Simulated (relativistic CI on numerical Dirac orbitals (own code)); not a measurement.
Radial Dirac CI calculation of W⁺: levels, rates and radial parameters.

Command:

```sh
python run_levels.py task.json out
```

Input:

```
atom W  Z=74  charge=1  electrons=73
nucleus A=184  rms_radius_fm=5.3658
hamiltonian dirac-coulomb  breit=on  qed=on  c_scale=1
orbitals kli  potential=per-configuration
slater_scale 0.85
correlation p86
mixing on
configurations
  [Xe] 4f14 5d4 6s
  [Xe] 4f14 5d5
  [Xe] 4f14 5d3 6s 6p
  [Xe] 4f14 5d4 6p
  [Xe] 4f14 5d3 6s2
  [Xe] 4f14 5d2 6s2 6p
  [Xe] 4f14 5d4 6d
  [Xe] 4f14 5d2 6s 6p2
  [Xe] 4f14 5d4 6f
  [Xe] 4f14 5d3 5f 6s
  [Xe] 4f14 5d3 5g 6s
  [Xe] 4f14 5d3 6p2
  [Xe] 4f14 5d4 7s
  [Xe] 4f14 5d3 6s 7p
  [Xe] 4f14 5d3 6s 7s
  [Xe] 4f14 5d4 7p
  [Xe] 4f14 5d2 6s2 6d
  [Xe] 4f14 5d3 6s 6d
  [Xe] 4f14 5d3 6s 8s
  [Xe] 4f14 5d4 5f
  [Xe] 4f14 5d3 6s 7d
  [Xe] 4f14 5d4 8s
  [Xe] 4f14 5d3 6s 8p
  [Xe] 4f14 5d2 5f 6s2
  [Xe] 4f14 5d2 6s 6d2
  [Xe] 4f14 5d4 7d
  [Xe] 4f14 5d4 8p
  [Xe] 4f14 5d3 6s 6f
  [Xe] 4f14 5d3 6s 9s
  [Xe] 4f14 5d2 6s 7s2
  [Xe] 4f14 5d3 6p 6d
  [Xe] 4f14 5d3 6s 8d
  [Xe] 4f14 5d2 6s 6p 6f
  [Xe] 4f14 5d2 5g 6s 6p
  [Xe] 4f14 5d4 5g
  [Xe] 4f14 5d3 6s 9p
  [Xe] 4f14 5d3 7s2
  [Xe] 4f14 5d4 9s
  [Xe] 4f14 5d2 6s2 6f
  [Xe] 4f14 5d2 6s2 7s
end
```

Hardware: one thread of Neoverse-V1, on a shared host. Rates were computed among at most 200 levels.

Question: How large is the problem, and how long does it take?

Answer: 10012 determinants at the lowest M give 10012 levels; 428 SCF iterations in all; about 14 s of CPU and 0.51 GiB at the peak.
